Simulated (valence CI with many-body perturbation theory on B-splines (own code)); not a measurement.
## Forbidden lines of Cn9+

Level of theory: configuration interaction combined with many-body perturbation theory (CI+MBPT): three valence electrons over a frozen Dirac-Fock core [Rn] 5f14, radial functions for each j: 9 s, 9 p, 10 d, 8 f, 5 g, 3 h, 1 i, with the one-electron correlation potential Σ1, the two-electron term Σ2, the three-electron term Σ3, Breit, model QED; selected CI, second order for the rest, scaled by the run's own slope (own B-spline code, finite nucleus).

No measured levels were compared; by estimate terms of the open shell hold to 2 to 4 % of their energy, and close levels can change places. Core correlation moves these levels by up to 14000 cm⁻¹, and in measured spectra 5 to 20 % of such shifts remained as error; rates that hang on mixing are uncertain with them. The list stops below the first excitations out of the core. The start configuration was taken from a lighter ion of the sequence.

Lines 1 to 50 of 120 in falling wavelength, among levels below 313580 cm⁻¹, chosen from the decays that carry over 1 % of a level's rate. Wavelengths and rates use the calculated energies, so an error of 2000 cm⁻¹ moves a line at 10600 Å by 21 % and its rate by three times that or more. Electric multipoles are in the length gauge, E1 and E2 with the static RPA response of the core. S is in atomic units (e²a₀⁴ for E2 and M2, e²a₀⁶ for E3), for M1 in squared Bohr magnetons. Weak lines are less certain than strong ones. Lines between different terms over intervals too small for the method are left out, as are lines whose strength nearly cancels. Intervals below about 2000 cm⁻¹, as at the head of this list, are uncertain by tens of per cent.

Levels are named by their leading jj configuration (3d3/2^4 stands for four electrons in 3d with j = 3/2), which in mixed levels can hold well under half, so a name can repeat and another be missing. Letters in brackets count levels of one name in rising energy.

| λ vac (Å) | Upper | Lower | Type | A (s⁻¹) | S (a.u.) |
| --- | --- | --- | --- | --- | --- |
| 76540 | (6d3/2^2 6d5/2) J=9/2 | (6d3/2^2 6d5/2) J=7/2 | M1 | 1.79e-02 | 2.98e+00 |
| 10600 | (6d3/2^2 6d5/2) J=7/2 | (6d3/2^2 6d5/2) J=5/2 [a] | M1 | 1.37e+01 | 4.84e+00 |
| 10460 | (6d3/2 6d5/2^2) J=11/2 | (6d3/2 6d5/2^2) J=9/2 | M1 | 4.60e+00 | 2.34e+00 |
| 9090 | (6d3/2 6d5/2^2) J=5/2 [b] | (6d3/2 6d5/2^2) J=3/2 [a] | M1 | 9.87e+00 | 1.65e+00 |
| 4859 | (6d5/2^3) J=3/2 | (6d3/2 6d5/2^2) J=3/2 [b] | M1 | 3.86e+01 | 6.56e-01 |
| 4788 | (6d3/2^2 6d5/2) J=5/2 [b] | (6d3/2^2 6d5/2) J=7/2 | M1 | 9.19e+00 | 2.24e-01 |
| 4708 | (6d3/2 6d5/2^2) J=7/2 [b] | (6d3/2 6d5/2^2) J=7/2 [a] | M1 | 2.07e+01 | 6.40e-01 |
| 4106 | (6d3/2 6d5/2^2) J=5/2 [a] | (6d3/2^2 6d5/2) J=5/2 [b] | M1 | 1.52e+02 | 2.34e+00 |
| 4076 | (6d3/2^2 6d5/2) J=5/2 [b] | (6d3/2^2 6d5/2) J=3/2 | M1 | 6.76e+01 | 1.02e+00 |
| 4056 | (6d3/2 6d5/2 7s) J=3/2 [a] | (6d3/2^2 7s) J=1/2 | M1 | 1.97e+02 | 1.95e+00 |
| 3649 | (6d3/2 6d5/2^2) J=3/2 [b] | (6d3/2 6d5/2^2) J=1/2 | M1 | 8.22e+01 | 5.93e-01 |
| 3516 | (6d3/2 6d5/2^2) J=3/2 [b] | (6d3/2 6d5/2^2) J=3/2 [a] | M1 | 1.20e+02 | 7.71e-01 |
| 3389 | (6d3/2 6d5/2^2) J=5/2 [b] | (6d3/2^2 6d5/2) J=5/2 [b] | M1 | 2.22e+02 | 1.92e+00 |
| 3303 | (6d5/2^3) J=5/2 | (6d3/2 6d5/2^2) J=3/2 [b] | M1 | 9.97e+01 | 7.99e-01 |
| 3298 | (6d3/2^2 6d5/2) J=5/2 [b] | (6d3/2^2 6d5/2) J=5/2 [a] | M1 | 1.60e+01 | 1.28e-01 |
| 3286 | (6d5/2^3) J=9/2 | (6d3/2 6d5/2^2) J=11/2 | M1 | 6.29e+01 | 8.27e-01 |
| 3185 | (6d3/2 6d5/2^2) J=7/2 [a] | (6d3/2^2 6d5/2) J=7/2 | M1 | 3.11e+02 | 2.98e+00 |
| 3171 | (6d3/2^2 6d5/2) J=5/2 [a] | (6d3/2^3) J=3/2 | M1 | 8.32e+02 | 5.91e+00 |
| 3151 | (6d3/2 6d5/2 7s) J=7/2 [a] | (6d3/2^2 7s) J=5/2 | M1 | 8.01e+02 | 7.43e+00 |
| 3150 | (6d3/2 6d5/2^2) J=7/2 [b] | (6d3/2^2 6d5/2) J=5/2 [b] | M1 | 5.38e+01 | 4.98e-01 |
| 2925 | (6d3/2 6d5/2^2) J=9/2 | (6d3/2^2 6d5/2) J=9/2 | M1 | 5.95e+02 | 5.52e+00 |
| 2817 | (6d3/2 6d5/2^2) J=9/2 | (6d3/2^2 6d5/2) J=7/2 | M1 | 3.82e+02 | 3.17e+00 |
| 2679 | (6d3/2^2 6d5/2) J=3/2 | (6d3/2^3) J=3/2 | M1 | 6.81e+02 | 1.94e+00 |
| 2630 | (6d5/2^3) J=3/2 | (6d3/2 6d5/2^2) J=5/2 [b] | M1 | 8.79e+01 | 2.37e-01 |
| 2594 | (6d3/2 6d5/2^2) J=3/2 [a] | (6d3/2^2 6d5/2) J=1/2 | M1 | 2.23e+02 | 5.77e-01 |
| 2526 | (6d3/2 6d5/2^2) J=1/2 | (6d3/2^2 6d5/2) J=1/2 | M1 | 1.22e+03 | 1.46e+00 |
| 2500 | (6d5/2^3) J=9/2 | (6d3/2 6d5/2^2) J=9/2 | M1 | 8.62e+02 | 4.99e+00 |
| 2449 | (6d3/2 6d5/2^2) J=7/2 [a] | (6d3/2^2 6d5/2) J=5/2 [a] | M1 | 1.41e+03 | 6.14e+00 |
| 2441 | (6d3/2^2 6d5/2) J=7/2 | (6d3/2^3) J=3/2 | E2 | 1.54e+00 | 9.53e-01 |
| 2392 | (6d3/2^2 6d5/2) J=1/2 | (6d3/2^3) J=3/2 | M1 | 2.52e+02 | 2.56e-01 |
| 2392 | (6d3/2^2 6d5/2) J=1/2 | (6d3/2^3) J=3/2 | E2 | 1.07e+01 | 1.49e+00 |
| 2323 | (6d3/2 6d5/2^2) J=3/2 [a] | (6d3/2^2 6d5/2) J=3/2 | M1 | 1.32e+03 | 2.45e+00 |
| 2316 | (6d5/2^3) J=3/2 | (6d3/2 6d5/2^2) J=5/2 [a] | M1 | 7.14e+02 | 1.32e+00 |
| 2315 | (6d3/2 6d5/2 7s) J=5/2 [a] | (6d3/2^2 7s) J=3/2 | M1 | 8.47e+02 | 2.34e+00 |
| 2286 | (6d3/2 6d5/2^2) J=11/2 | (6d3/2^2 6d5/2) J=9/2 | M1 | 4.31e+02 | 2.29e+00 |
| 2269 | (6d3/2 6d5/2^2) J=1/2 | (6d3/2^2 6d5/2) J=3/2 | M1 | 7.42e+01 | 6.42e-02 |
| 2268 | (6d5/2^3) J=9/2 | (6d3/2 6d5/2^2) J=7/2 [a] | M1 | 1.24e+03 | 5.34e+00 |
| 2210 | (6d3/2 6d5/2^2) J=5/2 [a] | (6d3/2^2 6d5/2) J=7/2 | M1 | 4.66e+01 | 1.12e-01 |
| 2199 | (6d5/2^3) J=5/2 | (6d3/2 6d5/2^2) J=7/2 [b] | M1 | 2.99e+02 | 7.09e-01 |
| 2130 | (6d3/2 6d5/2^2) J=3/2 [b] | (6d3/2^2 6d5/2) J=5/2 [b] | M1 | 7.05e+02 | 1.01e+00 |
| 2096 | (6d5/2^3) J=5/2 | (6d3/2 6d5/2^2) J=5/2 [b] | M1 | 4.90e+02 | 1.00e+00 |
| 2084 | (6d5/2^3) J=3/2 | (6d3/2 6d5/2^2) J=1/2 | M1 | 4.74e+02 | 6.36e-01 |
| 2073 | (6d3/2 6d5/2 7s) J=3/2 [a] | (6d3/2^2 7s) J=3/2 | M1 | 1.90e+02 | 2.51e-01 |
| 2048 | (6d3/2 6d5/2^2) J=3/2 [a] | (6d3/2^2 6d5/2) J=5/2 [a] | M1 | 6.10e+02 | 7.77e-01 |
| 2045 | (6d3/2 6d5/2^2) J=5/2 [a] | (6d3/2^2 6d5/2) J=3/2 | M1 | 7.11e+02 | 1.35e+00 |
| 2040 | (6d5/2^3) J=3/2 | (6d3/2 6d5/2^2) J=3/2 [a] | M1 | 7.40e+02 | 9.32e-01 |
| 1984 | (6d3/2 6d5/2^2) J=5/2 [b] | (6d3/2^2 6d5/2) J=7/2 | M1 | 3.71e+02 | 6.44e-01 |
| 1948 | (6d3/2 6d5/2^2) J=7/2 [b] | (6d3/2^2 6d5/2) J=9/2 | M1 | 2.11e+02 | 4.62e-01 |
| 1948 | (6d3/2 6d5/2^2) J=7/2 [b] | (6d3/2^2 6d5/2) J=9/2 | E2 | 1.41e+01 | 2.82e+00 |
| 1900 | (6d3/2 6d5/2^2) J=7/2 [b] | (6d3/2^2 6d5/2) J=7/2 | M1 | 2.15e+02 | 4.36e-01 |

Time and hardware: the run behind this took 2.6 min of wall time on one thread of Intel Xeon at 2.3 GHz. The host was shared with other jobs, which can slow a run.
